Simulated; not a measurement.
**Four-centre ligand exchange**

Start structure (CH$_{5}$FOZn, closed shell), relaxed at PBE0-D4/def2-TZVP:

Zn1  (0.223, -0.850, -0.365)
C2  (0.510, 0.251, 1.198)
O3  (0.089, -2.018, -1.700)
H4  (-0.881, 1.566, -0.219)
F5  (-1.233, 1.383, -1.056)
H6  (1.145, -0.274, 1.914)
H7  (1.019, 1.188, 0.952)
H8  (-0.427, 0.480, 1.716)
H9  (-0.445, -1.728, -2.441)
(Å)

The step: CH₄OZn ([CH3][Zn][OH]) + HF → ZnHOF ([OH][Zn][F]) + CH₄; bonds formed: Zn1–F5, C2–H4; bonds broken: Zn1–C2, H4–F5. Program: an electronic-structure code. Basis: def2-TZVPP and def2-QZVPP. Cores are frozen in the correlated methods. The 3s and 3p shells of Cu and Zn are frozen; filled d shells are correlated. Extrapolation: Hartree–Fock as exp(−7.88 √X), correlation as X^−2.97. Energies below are by CCSD(T) at an estimated basis limit (MP2 extrapolated from triple and quadruple zeta, plus CCSD(T) − MP2 in triple zeta).

Question: What are the electronic barrier and the energy of the step, from the start structure to the end structure? (To be estimated.)

Answer: By the calculation: Barrier 16.77 kcal/mol; step energy -18.73 kcal/mol (downhill); reverse barrier, their difference, 35.51 kcal/mol. Barrier and step energy count from the start structure, the reverse barrier from the end structure.

The saddle point: One imaginary mode of 1064i cm⁻¹.
| pair | start (Å) | saddle (Å) | end (Å) |
| --- | --- | --- | --- |
| Zn1–F5 | 2.75 | 2.04 | 1.75 |
| C2–H4 | 2.38 | 1.39 | 1.09 |
| Zn1–C2 | 1.93 | 2.11 | 2.89 |
| H4–F5 | 0.93 | 1.20 | 2.60 |

Zero-point energy (harmonic, PBE0-D4): ZPE is 37.20 kcal/mol at the start and 35.55 kcal/mol at the saddle, so the barrier goes from 16.77 to 15.12 kcal/mol.

No T1 diagnostic of these runs exceeds 0.017. The end structure is not quite a true minimum (one mode of 38i cm⁻¹).

Labels in which every atom is bracketed show which atoms are joined, not bond orders.

For scale, one of the runs: CCSD(T)/def2-TZVPP, 227 basis functions, launched by `dft run in.yaml --threads 8 --pin off --events-out ev --progress --plain --max-ram 19148MiB`. Hardware: 8 CPU threads of a Oxide Virtual Turin-like, shared host. Wall time 51 s; peak host memory 4 GiB.
